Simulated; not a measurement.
The numbers below are computed, except where a source is named.
Q: Species: Pu LVIII. Configuration: [Kr] 4d1. Code: a radial shooting solver on a logarithmic mesh with Libxc functionals. Model: Dirac Kohn-Sham, PBEsol, spin-unpolarised, spherical densities, point nucleus; open shells fill j = l - 1/2 first. Some entries of the table are withheld. Estimate them.

| orbital | occ. | eigenvalue (hartree) | <r^2> (bohr^2) |
|---|---|---|---|
| 1s1/2 | 2 | (1) | 0.0002458 |
| 2s1/2 | 2 | -962.8317 | (2) |
| 2p1/2 | 2 | -933.2293 | 0.002472 |
| 2p3/2 | 4 | -776.3317 | 0.003628 |
| 3s1/2 | 2 | -328.2819 | 0.02276 |
| 3p1/2 | 2 | -315.2925 | (3) |
| 3p3/2 | 4 | -277.7370 | (4) |
| 3d3/2 | 4 | -258.1061 | 0.01931 |
| 3d5/2 | 6 | -250.4916 | 0.02077 |
| 4s1/2 | 2 | (5) | 0.08990 |
| 4p1/2 | 2 | -149.5615 | (6) |
| 4p3/2 | 4 | -136.9438 | (7) |
| 4d3/2 | 1 | -128.3463 | 0.09593 |
| 4d5/2 | 0 | -125.7680 | 0.1004 |

A: 
(1) 1s1/2 eigenvalue (hartree): -4604.445
(2) 2s1/2 <r^2> (bohr^2): 0.003602
(3) 3p1/2 <r^2> (bohr^2): 0.02036
(4) 3p3/2 <r^2> (bohr^2): 0.02598
(5) 4s1/2 eigenvalue (hartree): -155.3385
(6) 4p1/2 <r^2> (bohr^2): 0.08739
(7) 4p3/2 <r^2> (bohr^2): 0.1042

Timing: the calculation behind this took 0.14 s (wall time) on one thread (processor not recorded).
